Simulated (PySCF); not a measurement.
Ligands exchanged one at a time, In OCH3-C2H5. Gas-phase values, no solvent. One relaxed conformer stands for each flexible species; it need not be the lowest. Strings in code marks are SMILES.

Computed with PBE-D3(BJ)/def2-TZVP // CAM-B3LYP-D3(BJ)/def2-SVP (PySCF 2.14.0). Excitations are Tamm–Dancoff values on a coarser integration grid. The basis has no diffuse functions, so Rydberg states are missing or too high.

```
species                                                    T1 excitation (TDA) (eV)  S1–T1 gap (TDA) (eV)  LUMO (eV)
---------------------------------------------------------  ------------------------  --------------------  ---------
0 of 3 OCH3 replaced by C2H5 (`C[O][In]([O]C)[O]C`)                            3.09                  0.27        [?]
1 of 3 OCH3 replaced by C2H5 (`[In]([O]C)([CH2]C)[O]C`)                        3.57                  0.24        [?]
2 of 3 OCH3 replaced by C2H5                                                   3.63                  0.30      -1.55
3 of 3 OCH3 replaced by C2H5 (`C[CH2][In]([CH2]C)[CH2]C`)                      3.59                  0.20        [?]
```

### Question
Some entries are withheld; supply them.

### Answer

- 0 of 3 OCH3 replaced by C2H5 (`C[O][In]([O]C)[O]C`), LUMO (eV): -2.81
- 1 of 3 OCH3 replaced by C2H5 (`[In]([O]C)([CH2]C)[O]C`), LUMO (eV): -1.86
- 3 of 3 OCH3 replaced by C2H5 (`C[CH2][In]([CH2]C)[CH2]C`), LUMO (eV): -1.62
